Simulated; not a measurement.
Reaction (ligand exchange at a B–C bond): `BCBF` + `[NH2][GeH2][OH]` → `[NH2][GeH2][O]BF` + `BC`

Isolated molecules relaxed with PBE0-D4/def2-TZVP; ΔE leaves out vibrations. CCSD(T)/CBS adds triple-zeta CCSD(T) − MP2 to the extrapolated MP2 energy (def2 sets, frozen cores). This one scheme is used for every species. DFT in def2-TZVPP. For Ge outer-core shells are correlated without core-valence functions, which leaves a few kJ/mol of doubt a bond. Scalar relativity is left out up to krypton. Each species was taken in one conformer, which may not be the lowest.

`BCBF`:

Z-matrix (Å, degrees):
```
C
B 1 1.558
B 1 1.549 2 109.3
H 1 1.091 2 112.0 3 128.2
H 1 1.102 2 102.7 3 -112.0
F 2 1.325 1 119.9 3 -111.3
H 2 1.199 1 123.3 3 68.3
H 3 1.198 1 120.0 2 -64.3
H 3 1.196 1 121.3 2 114.2
```

`[NH2][GeH2][OH]`:

Z-matrix (Å, degrees):
```
Ge
O 1 1.780
N 1 1.819 2 104.8
H 1 1.538 2 111.2 3 -115.1
H 1 1.549 2 106.5 3 123.0
H 2 0.959 1 112.2 3 -147.4
H 3 1.009 1 115.8 2 -150.0
H 3 1.009 1 117.0 2 77.3
```

`[NH2][GeH2][O]BF`:

Cartesian coordinates in Å:
```
N -1.611 0.937 -0.719
Ge 0.127 0.964 -0.203
O 0.492 -0.351 0.983
B 1.072 -1.524 0.722
F 1.228 -2.396 1.714
H -1.893 0.156 -1.292
H -2.293 1.089 0.010
H 1.012 0.728 -1.431
H 0.399 2.245 0.583
H 1.467 -1.848 -0.367
```

`BC`:

```xyz
7

B     0.614    0.627    0.051
C    -0.415   -0.528   -0.007
H     0.672    1.353    1.003
H     1.329    0.862   -0.882
H    -0.732   -0.918    0.962
H    -1.310   -0.050   -0.445
H    -0.158   -1.347   -0.682
```

| species | CAM-B3LYP-D4 energy (Eh) |
| --- | --- |
| `BCBF` | -190.68957 |
| `[NH2][GeH2][OH]` | -2210.15597 |
| `[NH2][GeH2][O]BF` | -2334.98308 |
| `BC` | -65.91982 |

**Question.** Work out ΔE.

**Answer.** ΔE = (-2334.98308) + (-65.91982) − (-190.68957) − (-2210.15597) = -0.05736 Eh = -150.6 kJ/mol. CCSD(T)/CBS gives -141.6 kJ/mol.

Largest T1 diagnostic among the species: 0.013.

At CCSD(T), def2-SVP lies −21.2 kJ/mol from the extrapolated value and def2-TZVPP −4.4 kJ/mol. In def2-TZVPP, CCSD(T) changes the Hartree–Fock value by +11.6 kJ/mol (the triples alone add +1.0 kJ/mol) and MP2 changes it by +11.8 kJ/mol. Leaving LDA and LC-ωPBE aside and taking each functional with its dispersion term where it has one, the values, not all of them listed here, spread over 18.8 kJ/mol, from BHLYP-D4 to revPBE-D4. LDA lies −3.8 kJ/mol from PBE without D4.

Wall-clock times of runs on species here (7 to 10 atoms): revPBE-D4/def2-TZVPP single point (4 runs), 1.2 to 1.9 s each; LC-wPBE/def2-TZVPP single point (4 runs), 1.5 to 2.5 s each; BHLYP-D4/def2-TZVPP single point (4 runs), 1.4 to 3 s each; CCSD(T)/def2-SVP single point (4 runs), 0.81 to 8.5 s each; PBE0-D4/def2-TZVP relaxation (4 runs), 12 to 21 s each; PBE0-D4/def2-TZVP vibrational analysis (4 runs), 38 s to 2.2 min each. They ran on 2 to 4 threads of Arm Neoverse V1 or Arm Neoverse V2 (where recorded). Some hosts were shared with other jobs. The program was a development build.
